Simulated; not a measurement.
A set of 12 reactions (ligand exchange), with CCSD(T)/CBS values in kJ/mol:

```json
{"reaction": "`[CH3][GaH][SiH3]` + `[AlH2][SeH]` → `[AlH2][Se][SiH3]` + `[CH3][GaH2]`", "ΔE": "-46.1"}
{"reaction": "`C[O][Al]([NH2])[SiH3]` + `C[O][SnH]([OH])[Cl]` → `C[O][SnH]([Cl])[O][SiH3]` + `C[O][AlH][NH2]`", "ΔE": "-97.8"}
{"reaction": "`[F][Mg][SH]` + `O[SiH3]` → `[SiH3][O][Mg][SH]` + H–F", "ΔE": "15.8"}
{"reaction": "`B[SiH](F)OC` + `O[SiH](S)Cl` → `BO[SiH](S)Cl` + `CO[SiH2]F`", "ΔE": "-161.2"}
{"reaction": "`B[SiH](Br)N=C` + `[F][Al]([F])[SH]` → `B[S][Al]([F])[F]` + `C=N[SiH2]Br`", "ΔE": "-107.1"}
{"reaction": "`ClB(Cl)[SiH2][GeH3]` + H–F → `F[SiH2][GeH3]` + `ClBCl`", "ΔE": "-124.6"}
{"reaction": "`[SiH3][CH](S)[SbH2]` + `C[SiH2]N` → `C[SiH2]N[SiH3]` + `S[CH2][SbH2]`", "ΔE": "-51.1"}
{"reaction": "`C=C(O)B[SiH3]` + `N=CO` → `O/C=N/[SiH3]` + `BC(=C)O`", "ΔE": "-61.2"}
{"reaction": "`O[SiH2][SiH2][GeH3]` + `CC#CS` → `CC#C[S][GeH3]` + `O[SiH2][SiH3]`", "ΔE": "-23.5"}
{"reaction": "`C[O][Mg][O][SiH3]` + `[OH][Sn][F]` → `[F][Sn][O][SiH3]` + `C[O][Mg][OH]`", "ΔE": "13.4"}
{"reaction": "`B[NH][AlH][Cl]` + `O[Si](O)(O)O` → `BO[Si](O)(O)O` + `[NH2][AlH][Cl]`", "ΔE": "-7.0"}
{"reaction": "`[OH][Ti]([OH])([OH])[SeH]` + HI → `[OH][Ti]([OH])([OH])[I]` + H₂Se", "ΔE": "-47.1"}
```

Isolated molecules relaxed with PBE0-D4/def2-TZVP; ΔE leaves out vibrations. CCSD(T)/CBS adds triple-zeta CCSD(T) − MP2 to the extrapolated MP2 energy (def2 sets, frozen cores). This one scheme is used for every species. DFT in def2-TZVPP. B3LYP here is the variant with VWN-RPA as its local correlation; programs differ in this. Elements past krypton have def2 core potentials. For Br, Ga, Ge, I, Mg, Sb, Se, Sn, Ti outer-core shells are correlated without core-valence functions, which leaves a few kJ/mol of doubt a bond. Scalar relativity is left out up to krypton. Each species was taken in one conformer, which may not be the lowest. Close contacts that the SMILES don't draw, and that count in the energies: Br···B 2.40 Å in `B[SiH](Br)N=C`; H···Al 1.92 Å in `B[S][Al]([F])[F]`; H···Al 1.99 Å in `B[NH][AlH][Cl]`.

(1) Give the mean, mean absolute and largest difference (level minus CCSD(T)/CBS, kJ/mol) for: PBE-D4, B3LYP-D4, ωB97X-V, ωB97M-V, PBE, PBE0, B3LYP, HF/def2-TZVPP, MP2/def2-TZVPP, SCS-MP2/def2-TZVPP, CCSD/def2-TZVPP, MP2/def2-QZVPP, HF/CBS(def2), MP2/CBS(def2). (Estimate.)

The largest T1 diagnostic in the set is 0.023, for `[OH][Ti]([OH])([OH])[SeH]` (customary mark 0.02).

CCSD(T)/CBS is a level of theory with its own doubt, and the functionals carry their triple-zeta basis error, so these figures describe this set and don't rank the functionals.

## Answers

(1) The calculation gave: 
| level | mean | mean absolute | largest |
| --- | --- | --- | --- |
| PBE-D4 | 11.5 | 11.9 | 30.5 |
| B3LYP-D4 | 0.0 | 5.4 | 14.0 |
| ωB97X-V | 0.0 | 3.6 | 12.1 |
| ωB97M-V | -1.1 | 3.7 | 11.0 |
| PBE | 11.1 | 11.1 | 33.6 |
| PBE0 | 6.6 | 7.0 | 23.5 |
| B3LYP | -0.6 | 7.7 | -19.4 |
| HF/def2-TZVPP | -15.2 | 16.4 | -42.0 |
| MP2/def2-TZVPP | -4.2 | 4.6 | -9.4 |
| SCS-MP2/def2-TZVPP | -6.1 | 6.6 | -11.6 |
| CCSD/def2-TZVPP | -1.5 | 2.9 | -7.5 |
| MP2/def2-QZVPP | -4.6 | 5.1 | -10.4 |
| HF/CBS(def2) | -16.2 | 17.7 | -45.5 |
| MP2/CBS(def2) | -4.4 | 5.0 | -10.5 |

Wall-clock times of runs on species here (2 to 13 atoms): PBE-D4/def2-TZVPP single point (47 runs), 0.2 to 13 s each on 2 to 4 threads, plus one NVIDIA H100 GPU for 3 of the runs; B3LYP-D4/def2-TZVPP single point (47 runs), 0.25 to 17 s each on 2 to 4 threads, plus one NVIDIA H100 GPU for 3 of the runs; B97M-V/def2-TZVPP single point (39 runs), 0.45 to 30 s each on 2 to 4 threads, plus one NVIDIA H100 GPU for one of the runs; MP2/def2-QZVPP single point (34 runs), 4.2 to 74 s each on 2 to 4 threads, plus one NVIDIA H100 GPU for 3 of the runs; PBE0-D4/def2-TZVP relaxation (47 runs), 0.76 s to 3 min each on 2 to 4 threads, plus one NVIDIA H100 GPU for 4 of the runs; PBE0-D4/def2-TZVP vibrational analysis (37 runs), 1.2 s to 6.5 min each on 2 to 4 threads, plus one NVIDIA H100 GPU for one of the runs. They ran on various AMD EPYC, Arm Neoverse and Intel Xeon processors (where recorded). Some hosts and some GPUs were shared, and the program was a development build.
